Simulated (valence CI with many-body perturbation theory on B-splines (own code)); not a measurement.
## Hs⁹³⁺: electric-dipole lines

Computed by relativistic CI+MBPT: five valence electrons over a frozen Dirac-Fock core [Ne], radial functions for each j: 9 s, 9 p, 8 d, 6 f, 3 g, 1 h, with the one-electron correlation potential Σ1, the two-electron term Σ2, the three-electron term Σ3, Breit, model QED; selected CI, second order for the rest (own B-spline code, finite nucleus).

The last digits are not significant, and no measured levels were compared; by estimate large intervals hold to a few tenths of a per cent, small ones and those within an open d or f shell to about a per cent. Among the levels kept, up to 620 cm⁻¹ of a level comes from second order outside the variational space, and about a tenth of that is noise between levels of different J, which matters for small intervals.

Lines 201 to 224 of 224 in falling wavelength, among levels below 3792.9 eV, chosen from the strongest by gf and those to the six lowest levels. Wavelengths and rates use the calculated energies. Electric multipoles are in the length gauge, E1 and E2 with the static RPA response of the core. Weak lines are less certain than strong ones. Lines between different terms over intervals too small for the method are left out, as are lines whose strength nearly cancels. The highest levels of a list are the least certain.

Levels are named by their leading jj configuration (3d3/2^4 stands for four electrons in 3d with j = 3/2), which in mixed levels can hold well under half, so a name can repeat and another be missing. Letters in brackets count levels of one name in rising energy.

| λ vac (nm) | Upper | Lower | A (s⁻¹) | S (a.u.) |
| --- | --- | --- | --- | --- |
| 0.4322 | (3s^2 3p1/2 3d3/2 3d5/2) J=7/2 [b] | (3s^2 3p1/2^2 3d5/2) J=5/2 | 1.86e+14 | 5.93e-02 |
| 0.4317 | (3s^2 3p1/2 3p3/2 3d3/2) J=1/2 [c] | (3s^2 3p1/2^2 3p3/2) J=3/2 | 1.82e+14 | 1.45e-02 |
| 0.4310 | (3s^2 3p1/2 3d3/2^2) J=1/2 | (3s^2 3p1/2^2 3d3/2) J=3/2 | 1.75e+14 | 1.38e-02 |
| 0.4304 | (3s^2 3p1/2 3p3/2 3d3/2) J=3/2 [c] | (3s^2 3p1/2^2 3p3/2) J=3/2 | 2.74e+14 | 4.32e-02 |
| 0.4303 | (3s^2 3p1/2 3d3/2 3d5/2) J=3/2 [b] | (3s^2 3p1/2^2 3d5/2) J=5/2 | 2.13e+14 | 3.35e-02 |
| 0.4293 | (3s^2 3p1/2 3d3/2^2) J=3/2 | (3s^2 3p1/2^2 3d3/2) J=3/2 | 2.69e+14 | 4.19e-02 |
| 0.3858 | (3s 3p1/2^2 3p3/2 3d5/2) J=5/2 | (3s^2 3p1/2^2 3d3/2) J=3/2 | 9.37e+07 | 1.59e-08 |
| 0.3836 | (3s 3p1/2^2 3p3/2 3d5/2) J=3/2 [a] | (3s^2 3p1/2^2 3d3/2) J=3/2 | 4.65e+11 | 5.18e-05 |
| 0.3807 | (3s^2 3p1/2 3d3/2 3d5/2) J=5/2 [a] | (3s^2 3p1/2^2 3d3/2) J=3/2 | 6.70e+07 | 1.09e-08 |
| 0.3807 | (3s^2 3p1/2 3p3/2 3d5/2) J=3/2 [a] | (3s^2 3p1/2^2 3p3/2) J=3/2 | 2.67e+11 | 2.91e-05 |
| 0.3800 | (3s^2 3p1/2 3p3/2 3d5/2) J=5/2 [a] | (3s^2 3p1/2^2 3p3/2) J=3/2 | 5.11e+10 | 8.30e-06 |
| 0.3795 | (3s 3p1/2^2 3p3/2 3d5/2) J=1/2 | (3s^2 3p1/2^2 3d3/2) J=3/2 | 6.98e+10 | 3.77e-06 |
| 0.3792 | (3s 3p1/2^2 3p3/2 3d5/2) J=3/2 [b] | (3s^2 3p1/2^2 3d3/2) J=3/2 | 4.60e+10 | 4.95e-06 |
| 0.3789 | (3s^2 3p1/2 3d3/2 3d5/2) J=5/2 [b] | (3s^2 3p1/2^2 3d3/2) J=3/2 | 3.36e+09 | 5.41e-07 |
| 0.3787 | (3s^2 3p1/2 3d3/2 3d5/2) J=3/2 [a] | (3s^2 3p1/2^2 3d3/2) J=3/2 | 1.41e+11 | 1.51e-05 |
| 0.3778 | (3s^2 3p1/2 3d3/2 3d5/2) J=1/2 | (3s^2 3p1/2^2 3d3/2) J=3/2 | 1.54e+10 | 8.22e-07 |
| 0.3773 | (3s^2 3p1/2 3p3/2 3d5/2) J=5/2 [b] | (3s^2 3p1/2^2 3p3/2) J=3/2 | 2.01e+10 | 3.20e-06 |
| 0.3748 | (3s^2 3p1/2 3p3/2 3d5/2) J=3/2 [b] | (3s^2 3p1/2^2 3p3/2) J=3/2 | 1.84e+11 | 1.92e-05 |
| 0.3744 | (3s^2 3p1/2 3p3/2 3d5/2) J=1/2 | (3s^2 3p1/2^2 3p3/2) J=3/2 | 4.61e+11 | 2.39e-05 |
| 0.3699 | (3s^2 3p1/2 3d3/2 3d5/2) J=5/2 [c] | (3s^2 3p1/2^2 3d3/2) J=3/2 | 1.11e+10 | 1.67e-06 |
| 0.3684 | (3s^2 3p1/2 3d3/2 3d5/2) J=3/2 [b] | (3s^2 3p1/2^2 3d3/2) J=3/2 | 6.04e+10 | 5.96e-06 |
| 0.3551 | (3s 3p1/2^2 3d3/2^2) J=3/2 | (3s^2 3p1/2^2 3p3/2) J=3/2 | 2.54e+05 | 2.24e-11 |
| 0.3534 | (3s 3p1/2^2 3d3/2^2) J=5/2 | (3s^2 3p1/2^2 3p3/2) J=3/2 | 9.29e+10 | 1.21e-05 |
| 0.3497 | (3s 3p1/2^2 3d3/2^2) J=1/2 | (3s^2 3p1/2^2 3p3/2) J=3/2 | 3.29e+08 | 1.39e-08 |

Run time: the calculation behind this took 2.8 min on one thread of Arm Neoverse V1. The host was shared with other jobs, which can slow a run.
